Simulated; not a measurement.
Relaxation path of MnO2Cl3 (start shape: pentagonal planar). Calculation: PBE0-D3(BJ)/def2-TZVP, restricted.

```xyz
6

Mn     0.1212     0.0881     0.0000
O      1.9357     0.0881     0.0000
O      0.6819     1.8137     0.0000
Cl    -1.7962     1.4812     0.0000
Cl    -1.7962    -1.3050     0.0000
Cl     0.8536    -2.1660     0.0000
```
Charge 0, spin multiplicity 1.

Energy above the end point at the optimiser's evaluations (trial steps that it rejected included):

(evaluation, kcal/mol): (1, 77.58); (2, 36.52); (3, 6.54); (4, 49.62); (5, 1.64); (6, 0.02); (7, 0.00); (8, 0.00)

Distances along the way (Å):

```json
[
 {"evaluation": "1", "O2–O3": "2.13"},
 {"evaluation": "2", "O2–O3": "1.83"},
 {"evaluation": "3", "O2–O3": "1.44"},
 {"evaluation": "5", "O2–O3": "1.38"},
 {"evaluation": "6", "O2–O3": "1.33"},
 {"evaluation": "8", "O2–O3": "1.32"}
]
```

Outcome: it rearranges (formed O2–O3), and the centre stays planar and five-coordinate, with three Cl and a side-on O2 unit (O–O 1.32 Å) all in one plane with Mn; first-order saddle, 123i cm⁻¹ (C2v). The symmetry of the start probably held the run here. Following the imaginary mode down leads 46.7 kcal/mol lower, to a minimum (formed O–O, centre five-coordinate with largest angles of 132° and 132°, with a short O···O contact of 1.33 Å (bonds: 3 Cl–Mn, 2 Mn–O, 1 O–O); Cs).
